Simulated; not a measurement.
Strength of the Au–O bond: Au(OH)(OH2) → AuOH + H2O

Species: Au(OH)(OH2), singlet; AuOH `[OH][Au]`, singlet; H2O (water) `O`, singlet. 

Shapes, held fixed at every level: PBE0-D4/def2-TZVP. Flexible molecules stand in one conformer, not always the lowest. Programs: an electronic-structure code. The zero-point and thermal change to 298 K, harmonic and unscaled (PBE0-D4/def2-TZVP), is -8.6 kJ/mol.

| level | kind | ΔH(298 K) (kJ/mol) | less CCSD(T)/def2-TZVPP | core time (sum over the molecules) |
| --- | --- | --- | --- | --- |
| SPW92/def2-TZVPP | LDA | +157.2 | +47.0 | 6.5 s |
| PBE-D4/def2-TZVPP | GGA | +109.0 | -1.2 | 11 s |
| PBE0-D4/def2-TZVPP | global hybrid | +110.0 | -0.2 | 11 s |
| wB97M-V/def2-TZVPP | range-separated hybrid | +109.7 | -0.5 | 40 s |
| wB97X-V/def2-TZVPP | range-separated hybrid | +112.0 | +1.8 | 31 s |
| B2PLYP/def2-TZVPP | double hybrid | +105.1 | -5.1 | 19 s |
| CCSD/def2-TZVPP | coupled cluster or CI | +106.9 | -3.3 | – |
| CCSD(T)/def2-TZVPP | coupled cluster or CI | +110.2 | 0.0 | 4.6 min |

The highest level, CCSD(T)/def2-TZVPP, gives ΔH(298 K) = +110.2 kJ/mol; the levels span +105.1 to +157.2. A fragment pairs its electrons up again, so this isn't a typical strength of such a bond. The column of differences is taken from that level and isn't an error. No measured value is set beside it here. T1 is large for AuOH, so single-reference values are less sure there. For atoms past krypton def2 sets carry core potentials with scalar relativity. Correlated rows may include outer-core shells of Au, which these sets cover unevenly. Core time is wall time times threads, on shared x86 and Arm servers, and rough.

Timing: 24 timed runs behind this (inputs of 3 to 6 atoms) took 0.15 to 65 s of wall time each (median 1.6 s), on 2 to 4 threads (processor not recorded). Of these: PBE-D4/def2-TZVPP single point (3 runs), 0.25 to 2.1 s each; wB97X-V/def2-TZVPP single point (3 runs), 0.5 to 6 s each; wB97M-V/def2-TZVPP single point (3 runs), 0.55 to 7.5 s each; PBE0-D4/def2-TZVP vibrational analysis (3 runs), 0.8 to 45 s each. Each time covers all that its run computed. The program was a development build.
